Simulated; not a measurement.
One group Y is varied and pulled off as a radical: Y-Te(OH). All species are isolated molecules in the gas phase. Each species was relaxed from one start; no search for lower structures was made at this level. In the def2 sets, heavy atoms carry core potentials. Strings in code marks are SMILES.

The HOMO from two functionals at the same geometries (B3LYP-D3(BJ)/def2-SVP), both: PBE-D3(BJ)/def2-TZVP and B3LYP-D3(BJ)/def2-TZVP. B3LYP has the VWN-RPA correlation part, as in Gaussian.

```
species                                                                                    B3LYP-D3(BJ)/def2-TZVP (eV)
-----------------------------------------------------------------------------------------  ---------------------------
Y = methyl (`C[Te]O` (C–Te–O–H torsion 91°))                                                                     -5.83
Y = isopropyl                                                                                                    -5.77
Y = n-butyl                                                                                                      -5.78
Y = tert-butyl (`CC(C)([Te]O)C` (C–C–Te–O torsion 58°, C–Te–O–H torsion 94°))                                    -5.74
Y = vinyl                                                                                                        -5.84
Y = benzyl (`O[Te]Cc1ccccc1`)                                                                                    -5.82
Y = phenyl (`O[Te]c1ccccc1` (H–O–Te–C torsion 87°, O–Te–C–C torsion 9°))                                         -5.77
Y = trifluoromethyl (`O[Te]C(F)(F)F` (H–O–Te–C torsion 85°))                                                     -6.69
Y = 2,2,2-trifluoroethyl (`O[Te]CC(F)(F)F` (H–O–Te–C torsion -81°, O–Te–C–C torsion 80°))                        -6.33
Y = cyclopentyl (`C1CCC(C1)[Te]O` (H–O–Te–C torsion -89°, O–Te–C–C torsion 46°))                                 -5.74
```

What does PBE-D3(BJ)/def2-TZVP give for each?


- Y = methyl (`C[Te]O` (C–Te–O–H torsion 91°)): -4.94
- Y = isopropyl: -4.90
- Y = n-butyl: -4.90
- Y = tert-butyl (`CC(C)([Te]O)C` (C–C–Te–O torsion 58°, C–Te–O–H torsion 94°)): -4.87
- Y = vinyl: -5.03
- Y = benzyl (`O[Te]Cc1ccccc1`): -4.95
- Y = phenyl (`O[Te]c1ccccc1` (H–O–Te–C torsion 87°, O–Te–C–C torsion 9°)): -4.98
- Y = trifluoromethyl (`O[Te]C(F)(F)F` (H–O–Te–C torsion 85°)): -5.71
- Y = 2,2,2-trifluoroethyl (`O[Te]CC(F)(F)F` (H–O–Te–C torsion -81°, O–Te–C–C torsion 80°)): -5.40
- Y = cyclopentyl (`C1CCC(C1)[Te]O` (H–O–Te–C torsion -89°, O–Te–C–C torsion 46°)): -4.87
Over these rows, drawn at random from the members with no instability flagged (it was tested for open shells, ions and some series alone), PBE minus B3LYP-D3(BJ): mean +0.87 eV, from +0.78 eV to +0.98 eV.
